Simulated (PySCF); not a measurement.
PySCF job for Se(Cl)(NH2) (ClH2NSe), SMILES N[Se]Cl, PBE0/def2-TZVPD. The structure is a stationary point at B3LYP-D3(BJ)/def2-TZVP. One conformer was computed; it need not be the lowest.

```python
import numpy as np
from pyscf import gto, scf, dft, lo
from pyscf.data import radii
from pyscf.prop.polarizability import rks as pol

mol = gto.M(
    atom='''
    Se    0.45122279   -0.44765471    0.00000000
    Cl   -0.29022778    1.66413767   -0.00000000
    N    -1.03244801   -1.46145538   -0.00000000
    H    -1.59028335   -1.41994630    0.84152114
    H    -1.59028335   -1.41994630   -0.84152113
    ''',
    basis='def2-TZVPD',
    charge=0,
    spin=0,
    symmetry=True,
    max_memory=1600,
    verbose=4,
)
mf = dft.RKS(mol, xc='pbe0').density_fit(auxbasis='def2-universal-jkfit')
mf.grids.level = 3
mf.conv_tol = 1e-10
mf.max_cycle = 100
mf.kernel()
mf.analyze()

# [left out here: the lines that compute and print the populations, bond orders and multipoles]
```

It prints:

```
PySCF version 2.14.0

[INPUT] verbose = 4
[INPUT] num. atoms = 5
[INPUT] num. electrons = 60
[INPUT] charge = 0
[INPUT] spin (= nelec alpha-beta = 2S) = 0
[INPUT] symmetry True subgroup None
[INPUT] Mole.unit = angstrom
[INPUT] Symbol           X                Y                Z      unit          X                Y                Z       unit  Magmom
[INPUT]  1 Se     0.451222790000  -0.447654710000   0.000000000000 AA    0.852687494262  -0.845944800272   0.000000000000 Bohr   0.0
[INPUT]  2 Cl    -0.290227780000   1.664137670000   0.000000000000 AA   -0.548451017941   3.144764429872   0.000000000000 Bohr   0.0
[INPUT]  3 N     -1.032448010000  -1.461455380000   0.000000000000 AA   -1.951043976752  -2.761750411472   0.000000000000 Bohr   0.0
[INPUT]  4 H     -1.590283350000  -1.419946300000   0.841521140000 AA   -3.005199991956  -2.683309618589   1.590244482632 Bohr   0.0
[INPUT]  5 H     -1.590283350000  -1.419946300000  -0.841521130000 AA   -3.005199991956  -2.683309618589  -1.590244463735 Bohr   0.0

nuclear repulsion = 254.121370473225
point group symmetry = Cs
symmetry origin: [-5.35422400e-09 -3.14954329e-10  3.14954355e-10]
symmetry axis x: [ 1.00000000e+00  2.35893304e-09 -8.17301013e-10]
symmetry axis y: [ 2.35893304e-09 -1.00000000e+00  1.98706182e-10]
symmetry axis z: [8.17301012e-10 1.98706179e-10 1.00000000e+00]
num. orbitals of irrep A' = 103
num. orbitals of irrep A" = 55
number of shells = 58
number of NR pGTOs = 258
number of NR cGTOs = 158
basis = def2-TZVPD
ecp = {}


******** <class 'pyscf.df.df_jk.DFSymAdaptedRKS'> ********
method = DFSymAdaptedRKS
initial guess = minao
damping factor = 0
level_shift factor = 0
DIIS = <class 'pyscf.scf.diis.CDIIS'>
diis_start_cycle = 1
diis_space = 8
diis_damp = 0
SCF conv_tol = 1e-10
SCF conv_tol_grad = None
SCF max_cycles = 100
direct_scf = False
XC library pyscf.dft.libxc version 7.1.2
    S. Lehtola, C. Steigemann, M. J. T. Oliveira, and M. A. L. Marques,  SoftwareX 7, 1–5 (2018)
XC functionals = pbe0
    C. Adamo and V. Barone,  J. Chem. Phys. 110, 6158 (1999)
    M. Ernzerhof and G. E. Scuseria,  J. Chem. Phys. 110, 5029 (1999)
radial grids:
    Treutler-Ahlrichs [JCP 102, 346 (1995); DOI:10.1063/1.469408] (M4) radial grids

becke partition: Becke, JCP 88, 2547 (1988); DOI:10.1063/1.454033
pruning grids: <function nwchem_prune>
grids dens level: 3
symmetrized grids: True
atomic radii adjust function: <function treutler_atomic_radii_adjust>
small_rho_cutoff = 0
Freeze 0 electrons in irreps []
    60 free electrons in irreps A' A"
Set gradient conv threshold to 1e-05
Initial guess from minao.
tot grids = 72824
******** <class 'pyscf.df.df.DF'> ********
auxbasis = def2-universal-jkfit
init E= -2916.53295644414
HOMO (A") = -0.243694455501098  LUMO (A') = -0.12238175738235  gap/eV = 3.30109
cycle= 1 E= -2917.22145906617  delta_E= -0.689  |g|= 0.433  |ddm|= 1.87
HOMO (A") = -0.244447446967225  LUMO (A') = -0.0715526502857031  gap/eV = 4.70471
cycle= 2 E= -2917.20093635422  delta_E= 0.0205  |g|= 0.523  |ddm|= 0.648
HOMO (A") = -0.243461066809353  LUMO (A') = -0.0712423253578081  gap/eV = 4.68631
cycle= 3 E= -2917.25017066259  delta_E= -0.0492  |g|= 0.0683  |ddm|= 0.403
HOMO (A") = -0.251821646390496  LUMO (A') = -0.0755300424800183  gap/eV = 4.79714
cycle= 4 E= -2917.25143079171  delta_E= -0.00126  |g|= 0.0142  |ddm|= 0.0733
HOMO (A") = -0.250937715011002  LUMO (A') = -0.0745371647531101  gap/eV = 4.80010
cycle= 5 E= -2917.25149331211  delta_E= -6.25e-05  |g|= 0.00245  |ddm|= 0.013
HOMO (A") = -0.250903378711801  LUMO (A') = -0.0744348313481993  gap/eV = 4.80195
cycle= 6 E= -2917.25149469179  delta_E= -1.38e-06  |g|= 0.000788  |ddm|= 0.00207
HOMO (A") = -0.250933620346453  LUMO (A') = -0.0744437747012299  gap/eV = 4.80253
cycle= 7 E= -2917.25149481894  delta_E= -1.27e-07  |g|= 0.000476  |ddm|= 0.00102
HOMO (A") = -0.250941249402411  LUMO (A') = -0.0744532233853832  gap/eV = 4.80248
cycle= 8 E= -2917.25149487616  delta_E= -5.72e-08  |g|= 7.36e-05  |ddm|= 0.000362
HOMO (A") = -0.25093921651824  LUMO (A') = -0.07445283051986  gap/eV = 4.80244
cycle= 9 E= -2917.25149487772  delta_E= -1.56e-09  |g|= 1.64e-05  |ddm|= 8.17e-05
HOMO (A") = -0.250937686274014  LUMO (A') = -0.0744510802930591  gap/eV = 4.80245
cycle= 10 E= -2917.25149487781  delta_E= -8.73e-11  |g|= 5.39e-06  |ddm|= 2.22e-05
HOMO (A") = -0.250938962926675  LUMO (A') = -0.074452345345108  gap/eV = 4.80245
Extra cycle  E= -2917.2514948778  delta_E= 8.19e-12  |g|= 5.74e-06  |ddm|= 9.08e-06
converged SCF energy = -2917.2514948778
**** SCF Summaries ****
Total Energy =                       -2917.251494877801633
Nuclear Repulsion Energy =             254.121370473225141
One-electron Energy =                -4560.722844602922123
Two-electron Energy =                 1389.349979251895547
Two-electron Coulomb Energy =         1511.928438477457348
DFT Exchange-Correlation Energy =     -122.578459225561787
HOMO-LUMO gap [eV] =                     4.802445478376136
Wave-function symmetry = A'
[...]
MO #135 (A" #47), energy= 3.25227066921068 occ= 0
MO #136 (A" #48), energy= 3.61057575659147 occ= 0
MO #137 (A' #89), energy= 3.61632826169027 occ= 0
MO #138 (A" #49), energy= 3.66857352607624 occ= 0
MO #139 (A' #90), energy= 3.71761392833615 occ= 0
MO #140 (A' #91), energy= 3.96538784547427 occ= 0
MO #141 (A' #92), energy= 4.18480204559343 occ= 0
MO #142 (A' #93), energy= 4.30718097957391 occ= 0
MO #143 (A" #50), energy= 4.31460580609572 occ= 0
MO #144 (A' #94), energy= 4.34415645752403 occ= 0
MO #145 (A" #51), energy= 4.45285162316001 occ= 0
MO #146 (A" #52), energy= 4.75568960441813 occ= 0
MO #147 (A' #95), energy= 4.77742936927449 occ= 0
MO #148 (A' #96), energy= 4.85239619802135 occ= 0
MO #149 (A" #53), energy= 4.96928571358792 occ= 0
MO #150 (A' #97), energy= 5.07822086100369 occ= 0
MO #151 (A" #54), energy= 5.31112445934374 occ= 0
MO #152 (A' #98), energy= 5.76261028299641 occ= 0
MO #153 (A' #99), energy= 7.05759662725982 occ= 0
MO #154 (A" #55), energy= 10.835311981038 occ= 0
MO #155 (A' #100), energy= 10.871262771242 occ= 0
MO #156 (A' #101), energy= 11.1255615222474 occ= 0
MO #157 (A' #102), energy= 25.1078507379308 occ= 0
MO #158 (A' #103), energy= 32.0887227840405 occ= 0
 ** Mulliken pop on meta-lowdin orthogonal AOs  **
 ** Mulliken pop  **
pop of  0 Se 1s           1.99997
pop of  0 Se 2s           1.99963
pop of  0 Se 3s           1.99876
pop of  0 Se 4s           1.83177
pop of  0 Se 5s           0.00313
pop of  0 Se 6s           0.00145
pop of  0 Se 7s           0.00079
pop of  0 Se 2px          1.99998
pop of  0 Se 2py          1.99998
pop of  0 Se 2pz          1.99999
pop of  0 Se 3px          1.99978
pop of  0 Se 3py          1.99975
pop of  0 Se 3pz          1.99987
pop of  0 Se 4px          1.00490
pop of  0 Se 4py          0.74075
pop of  0 Se 4pz          1.97602
pop of  0 Se 5px          0.00476
pop of  0 Se 5py          0.01126
pop of  0 Se 5pz          0.00255
pop of  0 Se 6px          0.00068
pop of  0 Se 6py          0.00088
pop of  0 Se 6pz          0.00046
pop of  0 Se 7px          0.00017
pop of  0 Se 7py          0.00037
pop of  0 Se 7pz          0.00016
pop of  0 Se 3dxy         1.99987
pop of  0 Se 3dyz         1.99993
pop of  0 Se 3dz^2        1.99991
pop of  0 Se 3dxz         1.99992
pop of  0 Se 3dx2-y2      1.99990
pop of  0 Se 4dxy         0.01017
pop of  0 Se 4dyz         0.00413
pop of  0 Se 4dz^2        0.00542
pop of  0 Se 4dxz         0.00161
pop of  0 Se 4dx2-y2      0.01643
pop of  0 Se 5dxy         0.00036
pop of  0 Se 5dyz         0.00033
pop of  0 Se 5dz^2        0.00011
pop of  0 Se 5dxz         0.00036
pop of  0 Se 5dx2-y2      0.00029
pop of  0 Se 6dxy         0.00034
pop of  0 Se 6dyz         0.00021
pop of  0 Se 6dz^2        0.00008
pop of  0 Se 6dxz         0.00019
pop of  0 Se 6dx2-y2      0.00030
pop of  0 Se 7dxy         0.00021
pop of  0 Se 7dyz         0.00013
pop of  0 Se 7dz^2        0.00008
pop of  0 Se 7dxz         0.00010
pop of  0 Se 7dx2-y2      0.00010
pop of  0 Se 4f-3         0.00071
pop of  0 Se 4f-2         0.00014
pop of  0 Se 4f-1         0.00056
pop of  0 Se 4f+0         0.00064
pop of  0 Se 4f+1         0.00044
pop of  0 Se 4f+2         0.00020
pop of  0 Se 4f+3         0.00115
pop of  1 Cl 1s           1.99999
pop of  1 Cl 2s           1.99975
pop of  1 Cl 3s           1.93523
pop of  1 Cl 4s           0.00229
pop of  1 Cl 5s           0.00115
pop of  1 Cl 6s           0.00046
pop of  1 Cl 2px          1.99994
pop of  1 Cl 2py          1.99991
pop of  1 Cl 2pz          1.99995
pop of  1 Cl 3px          1.89002
pop of  1 Cl 3py          1.44106
pop of  1 Cl 3pz          1.99116
pop of  1 Cl 4px          0.00169
pop of  1 Cl 4py          0.00228
pop of  1 Cl 4pz          0.00210
pop of  1 Cl 5px          0.00030
pop of  1 Cl 5py          0.00051
pop of  1 Cl 5pz          0.00027
pop of  1 Cl 6px          0.00018
pop of  1 Cl 6py          0.00009
pop of  1 Cl 6pz          0.00022
pop of  1 Cl 7px          0.00004
pop of  1 Cl 7py          0.00012
pop of  1 Cl 7pz          0.00005
pop of  1 Cl 3dxy         0.00447
pop of  1 Cl 3dyz         0.00448
pop of  1 Cl 3dz^2        0.00240
pop of  1 Cl 3dxz         0.00056
pop of  1 Cl 3dx2-y2      0.00535
pop of  1 Cl 4dxy         0.00050
pop of  1 Cl 4dyz         0.00017
pop of  1 Cl 4dz^2        0.00017
pop of  1 Cl 4dxz         0.00001
pop of  1 Cl 4dx2-y2      0.00054
pop of  1 Cl 5dxy         0.00021
pop of  1 Cl 5dyz         0.00009
pop of  1 Cl 5dz^2        0.00019
pop of  1 Cl 5dxz         0.00002
pop of  1 Cl 5dx2-y2      0.00019
pop of  1 Cl 4f-3         0.00031
pop of  1 Cl 4f-2         0.00007
pop of  1 Cl 4f-1         0.00027
pop of  1 Cl 4f+0         0.00013
pop of  1 Cl 4f+1         0.00006
pop of  1 Cl 4f+2         0.00011
pop of  1 Cl 4f+3         0.00043
pop of  2 N 1s            1.99993
pop of  2 N 2s            1.36612
pop of  2 N 3s            0.00235
pop of  2 N 4s            0.00259
pop of  2 N 5s            0.00040
pop of  2 N 6s            0.00009
pop of  2 N 2px           1.29543
pop of  2 N 2py           1.62095
pop of  2 N 2pz           1.25926
pop of  2 N 3px           0.00262
pop of  2 N 3py           0.01260
pop of  2 N 3pz           0.00157
pop of  2 N 4px           0.00113
pop of  2 N 4py           0.00055
pop of  2 N 4pz           0.00079
pop of  2 N 3dxy          0.00260
pop of  2 N 3dyz          0.00138
pop of  2 N 3dz^2         0.00139
pop of  2 N 3dxz          0.00206
pop of  2 N 3dx2-y2       0.00195
pop of  2 N 4dxy          0.00023
pop of  2 N 4dyz          0.00025
pop of  2 N 4dz^2         0.00008
pop of  2 N 4dxz          0.00036
pop of  2 N 4dx2-y2       0.00020
pop of  2 N 5dxy          0.00023
pop of  2 N 5dyz          0.00005
pop of  2 N 5dz^2         0.00048
pop of  2 N 5dxz          0.00052
pop of  2 N 5dx2-y2       0.00065
pop of  2 N 4f-3          0.00037
pop of  2 N 4f-2          0.00005
pop of  2 N 4f-1          0.00008
pop of  2 N 4f+0          0.00005
pop of  2 N 4f+1          0.00105
pop of  2 N 4f+2          0.00020
pop of  2 N 4f+3          0.00034
pop of  3 H 1s            0.73644
pop of  3 H 2s            0.00528
pop of  3 H 3s            0.00409
pop of  3 H 2px           0.00076
pop of  3 H 2py           0.00343
pop of  3 H 2pz           0.00090
pop of  3 H 3px           0.00053
pop of  3 H 3py           0.00174
pop of  3 H 3pz           0.00057
pop of  4 H 1s            0.73644
pop of  4 H 2s            0.00528
pop of  4 H 3s            0.00409
pop of  4 H 2px           0.00076
pop of  4 H 2py           0.00343
pop of  4 H 2pz           0.00090
pop of  4 H 3px           0.00053
pop of  4 H 3py           0.00174
pop of  4 H 3pz           0.00057
 [note: PySCF takes these on meta-Lowdin orbitals]
 ** Mulliken atomic charges  **
charge of    0Se =      0.37790
charge of    1Cl =     -0.28947
charge of    2N =     -0.58095
charge of    3H =      0.24626
charge of    4H =      0.24626
Dipole moment(X, Y, Z, Debye): -1.26707, -1.91589,  0.00000
Mulliken charges [ 0.1676 -0.2727 -0.3866  0.2458  0.2458] spin [0. 0. 0. 0. 0.]
lowdin charges [ 0.5257 -0.1188 -0.4347  0.0139  0.0139] spin [0. 0. 0. 0. 0.]
meta_lowdin charges [ 0.3779 -0.2895 -0.5809  0.2463  0.2463] spin [0. 0. 0. 0. 0.]
IAO charges [ 0.4203 -0.2988 -0.6948  0.2867  0.2867] spin [0. 0. 0. 0. 0.]
bond order Se1-Cl2: Mayer 0.877, Wiberg (Lowdin) 2.122
bond order Se1-N3: Mayer 1.172, Wiberg (Lowdin) 2.094
bond order Cl2-N3: Mayer 0.074, Wiberg (Lowdin) 0.305
bond order Se1-H4: Mayer 0.005, Wiberg (Lowdin) 0.198
bond order N3-H4: Mayer 0.945, Wiberg (Lowdin) 1.116
bond order Se1-H5: Mayer 0.005, Wiberg (Lowdin) 0.198
bond order N3-H5: Mayer 0.945, Wiberg (Lowdin) 1.116
bond order H4-H5: Mayer 0.014, Wiberg (Lowdin) 0.123
dipole / D [-1.2671 -1.9159  0.    ] traceless quadrupole (Buckingham) / D A [[ 5.4553  3.7573 -0.    ]
 [ 3.7573 -4.4011 -0.    ]
 [-0.     -0.     -1.0542]]
ESP charges [ 0.1631 -0.1939 -0.6464  0.3386  0.3386]
Isotropic polarizability 55.0350214295
Polarizability anisotropy 26.1696283876
```

Self-consistency was reached. The polarizability is in bohr³. The printed anisotropy uses only the diagonal of the tensor and leaves out the xy element (1.44 bohr³), so it is slightly below the rotation-invariant value.

Cost: around 24 core-seconds (rough).
